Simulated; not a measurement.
Bk4+, configuration [Xe] 4f14 5d10 5f8 6s1 6p6 (not the ground configuration).

All-electron calculation, Dirac Kohn-Sham, revPBE, spin-unpolarised, spherical densities, point nucleus; open shells fill j = l - 1/2 first. Program: a radial shooting solver on a logarithmic mesh with Libxc functionals.

Energy parts (hartree):
| part | energy |
|---|---|
| total | -32225.0354 |
| kinetic | 40870.7695 |
| electron-nucleus | -84339.6251 |
| Hartree | 11772.1872 |
| exchange-correlation | -528.3670 |

Orbitals (lengths in bohr, moments of r in powers of bohr):
orbital  occ.  eigenvalue (hartree)      <r>  small-component weight
1s1/2       2             -4853.030  0.01257                1.45e-01
2s1/2       2             -926.2634  0.05193                3.45e-02
2p1/2       2             -894.2263  0.04175                3.46e-02
2p3/2       4             -710.3918  0.05271                2.86e-02
3s1/2       2             -238.8995   0.1356                1.19e-02
3p1/2       2             -224.4280   0.1270                1.19e-02
3p3/2       4             -181.4739   0.1467                1.01e-02
3d3/2       4             -159.2366   0.1261                9.99e-03
3d5/2       6             -150.8098   0.1317                9.56e-03
4s1/2       2             -63.90062   0.2933                4.42e-03
4p1/2       2             -57.29642   0.2909                4.31e-03
4p3/2       4             -45.80019   0.3287                3.62e-03
4d3/2       4             -35.50063   0.3234                3.41e-03
4d5/2       6             -33.43032   0.3344                3.25e-03
4f5/2       6             -19.86538   0.3190                2.91e-03
4f7/2       8             -19.30215   0.3243                2.84e-03
5s1/2       2             -15.73595   0.6014                1.49e-03
5p1/2       2             -13.07649   0.6219                1.39e-03
5p3/2       4             -10.18684   0.7018                1.14e-03
5d3/2       4              -6.32556   0.7724                9.34e-04
5d5/2       6              -5.89451   0.7998                8.79e-04
6s1/2       1              -3.54187    1.302                3.78e-04
6p1/2       2              -2.73311    1.432                3.11e-04
6p3/2       4              -2.22684    1.643                2.37e-04
5f5/2       6              -1.72872    1.115                4.73e-04
5f7/2       2              -1.66840    1.141                4.53e-04

The highest occupied level is 5f7/2 at -45.400 eV. The density falls to 0.001 e/bohr^3 at r = 3.29 bohr.

Time and hardware: the run behind this needed 0.23 s of wall time on one thread (processor not recorded).
